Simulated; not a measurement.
## Molecular dynamics of Cl2GaH3

The input (input.yaml):

```yaml
crystal:
  periodic: [false, false, false]
  atoms:
    - { symbol: Ga, position_ang: [-0.019978, -0.403642, -0.109516] }
    - { symbol: Cl, position_ang: [-0.128377, 0.058273, 2.311285] }
    - { symbol: H, position_ang: [1.358575, 0.065553, -0.632998] }
    - { symbol: Cl, position_ang: [-1.88748, 0.1867, -0.940791] }
    - { symbol: H, position_ang: [-0.160081, -1.908256, 0.593767] }
    - { symbol: H, position_ang: [-0.186159, -1.253427, 1.616653] }
basis:
  gaussian: { orbitals: def2-SVP }
hamiltonian:
  xc: lda
md:
  timestep: 0.5
  n_steps: 200
  ensemble: nve
  temperature: 300.0
  initial_velocities: maxwell_boltzmann
  seed: 6406
```

Launched with:

```bash
$ dft run input.yaml --threads 1 --pin off --max-ram 2048MiB --backend cpu --events-out ev --progress --plain --runs-dir out
```

It starts at the highest image of a converged band, a first-order saddle point between two minima.

Output, in part (one step line in 7, the closing report, with atoms numbered from 0):

```
md step     0: t =     0.00 fs  T =   300.0 K  F+E_penalty+E_count = -77294.34056795 eV  E_kin = 0.155112 eV  conserved = -77294.18545595 eV  (24 SCF iters)
md step     7: t =     3.50 fs  T =   198.6 K  F+E_penalty+E_count = -77294.28792406 eV  E_kin = 0.102701 eV  conserved = -77294.18522277 eV  (28 SCF iters)
md step    14: t =     7.00 fs  T =   144.2 K  F+E_penalty+E_count = -77294.25977822 eV  E_kin = 0.074571 eV  conserved = -77294.18520679 eV  (29 SCF iters)
md step    21: t =    10.50 fs  T =   189.8 K  F+E_penalty+E_count = -77294.28342872 eV  E_kin = 0.098115 eV  conserved = -77294.18531341 eV  (29 SCF iters)
md step    28: t =    14.00 fs  T =   198.9 K  F+E_penalty+E_count = -77294.28813947 eV  E_kin = 0.102846 eV  conserved = -77294.18529336 eV  (29 SCF iters)
md step    35: t =    17.50 fs  T =   176.9 K  F+E_penalty+E_count = -77294.27672956 eV  E_kin = 0.091475 eV  conserved = -77294.18525443 eV  (25 SCF iters)
md step    42: t =    21.00 fs  T =   185.1 K  F+E_penalty+E_count = -77294.28096781 eV  E_kin = 0.095714 eV  conserved = -77294.18525348 eV  (28 SCF iters)
md step    49: t =    24.50 fs  T =   190.2 K  F+E_penalty+E_count = -77294.28373143 eV  E_kin = 0.098328 eV  conserved = -77294.18540337 eV  (27 SCF iters)
md step    56: t =    28.00 fs  T =   117.9 K  F+E_penalty+E_count = -77294.24605211 eV  E_kin = 0.060952 eV  conserved = -77294.18509975 eV  (28 SCF iters)
md step    63: t =    31.50 fs  T =   221.8 K  F+E_penalty+E_count = -77294.30008315 eV  E_kin = 0.114693 eV  conserved = -77294.18539006 eV  (28 SCF iters)
md step    70: t =    35.00 fs  T =   232.5 K  F+E_penalty+E_count = -77294.30556480 eV  E_kin = 0.120235 eV  conserved = -77294.18532944 eV  (28 SCF iters)
md step    77: t =    38.50 fs  T =   185.9 K  F+E_penalty+E_count = -77294.28132339 eV  E_kin = 0.096128 eV  conserved = -77294.18519525 eV  (29 SCF iters)
md step    84: t =    42.00 fs  T =   220.6 K  F+E_penalty+E_count = -77294.29945424 eV  E_kin = 0.114084 eV  conserved = -77294.18537026 eV  (27 SCF iters)
md step    91: t =    45.50 fs  T =   178.3 K  F+E_penalty+E_count = -77294.27743567 eV  E_kin = 0.092168 eV  conserved = -77294.18526728 eV  (25 SCF iters)
md step    98: t =    49.00 fs  T =   168.6 K  F+E_penalty+E_count = -77294.27245227 eV  E_kin = 0.087183 eV  conserved = -77294.18526957 eV  (28 SCF iters)
md step   105: t =    52.50 fs  T =   208.8 K  F+E_penalty+E_count = -77294.29328610 eV  E_kin = 0.107938 eV  conserved = -77294.18534829 eV  (28 SCF iters)
md step   112: t =    56.00 fs  T =   211.4 K  F+E_penalty+E_count = -77294.29461363 eV  E_kin = 0.109306 eV  conserved = -77294.18530721 eV  (28 SCF iters)
md step   119: t =    59.50 fs  T =   203.9 K  F+E_penalty+E_count = -77294.29064405 eV  E_kin = 0.105431 eV  conserved = -77294.18521340 eV  (26 SCF iters)
md step   126: t =    63.00 fs  T =   270.7 K  F+E_penalty+E_count = -77294.32540277 eV  E_kin = 0.139955 eV  conserved = -77294.18544773 eV  (24 SCF iters)
md step   133: t =    66.50 fs  T =   226.2 K  F+E_penalty+E_count = -77294.30215774 eV  E_kin = 0.116966 eV  conserved = -77294.18519205 eV  (25 SCF iters)
md step   140: t =    70.00 fs  T =   254.5 K  F+E_penalty+E_count = -77294.31700893 eV  E_kin = 0.131594 eV  conserved = -77294.18541466 eV  (25 SCF iters)
md step   147: t =    73.50 fs  T =   243.0 K  F+E_penalty+E_count = -77294.31094146 eV  E_kin = 0.125654 eV  conserved = -77294.18528758 eV  (25 SCF iters)
md step   154: t =    77.00 fs  T =   204.9 K  F+E_penalty+E_count = -77294.29116242 eV  E_kin = 0.105937 eV  conserved = -77294.18522591 eV  (25 SCF iters)
md step   161: t =    80.50 fs  T =   254.4 K  F+E_penalty+E_count = -77294.31689867 eV  E_kin = 0.131512 eV  conserved = -77294.18538636 eV  (25 SCF iters)
md step   168: t =    84.00 fs  T =   223.6 K  F+E_penalty+E_count = -77294.30086043 eV  E_kin = 0.115636 eV  conserved = -77294.18522491 eV  (25 SCF iters)
md step   175: t =    87.50 fs  T =   246.1 K  F+E_penalty+E_count = -77294.31267675 eV  E_kin = 0.127260 eV  conserved = -77294.18541643 eV  (25 SCF iters)
md step   182: t =    91.00 fs  T =   242.5 K  F+E_penalty+E_count = -77294.31067966 eV  E_kin = 0.125376 eV  conserved = -77294.18530395 eV  (25 SCF iters)
md step   189: t =    94.50 fs  T =   198.3 K  F+E_penalty+E_count = -77294.28779737 eV  E_kin = 0.102535 eV  conserved = -77294.18526189 eV  (24 SCF iters)
md step   196: t =    98.00 fs  T =   243.6 K  F+E_penalty+E_count = -77294.31138452 eV  E_kin = 0.125953 eV  conserved = -77294.18543142 eV  (25 SCF iters)
md step   200: t =   100.00 fs  T =   245.2 K  F+E_penalty+E_count = -77294.31230538 eV  E_kin = 0.126793 eV  conserved = -77294.18551246 eV  (24 SCF iters)
Total energy: -77294.31233929 eV, -2840.5135865024 hartree
Atom 0 at    -0.076983    -0.413732    -0.195142 Å, force     0.487362     0.594179     0.209779 eV/Å
Atom 1 at     0.000502     0.070022     2.618463 Å, force    -0.133034    -0.323003    -0.135933 eV/Å
Atom 2 at     1.049786     0.680229    -0.256787 Å, force    -0.077048    -0.227428    -0.065495 eV/Å
Atom 3 at    -1.897239     0.176090    -1.111546 Å, force    -0.441642     0.195540    -0.129464 eV/Å
Atom 4 at    -0.120013    -1.895604     0.176704 Å, force     0.144746    -0.527120     0.150412 eV/Å
Atom 5 at    -0.163710    -1.222886     2.782393 Å, force     0.019616     0.287833    -0.029299 eV/Å
Dipole moment:     0.277094    -0.313565     0.562068 e Å
```

The run went to its last step. The conserved energy stayed within 0.061 meV per atom of its start (net change -0.0093 meV per atom), so the integration is sound. A run of 0.1 ps of so small a system gives no equilibrium averages. The orbitals stay closed-shell, which can raise the energy where a bond breaks towards radicals; this wasn't checked here.

Between its relaxed ends the band would form Ga1–H5, Cl2–H6 and break H5–H6. These pairs go: Ga1–H5 1.67 → 1.53 Å, Cl2–H6 1.49 → 1.31 Å, H5–H6 1.21 → 2.69 Å. In the last frame they stand as after the step (other bonds may differ from the relaxed reactants and products). Also parted: Ga1–Cl2 2.47 → 2.86 Å. It ends as ClGaH2 + ClH. Pairs count as bonded within 1.25 times the sum of covalent radii (0.12 Å more for H–H).

Last frame:

```xyz
6
Properties=species:S:1:pos:R:3
Ga -0.077 -0.414 -0.195
Cl 0.001 0.070 2.619
H 1.050 0.680 -0.257
Cl -1.897 0.176 -1.111
H -0.120 -1.896 0.177
H -0.164 -1.223 2.782
```

The run took 5.1 min on 1 thread of Arm Neoverse V1 (shared host), peak memory 0.13 GiB.
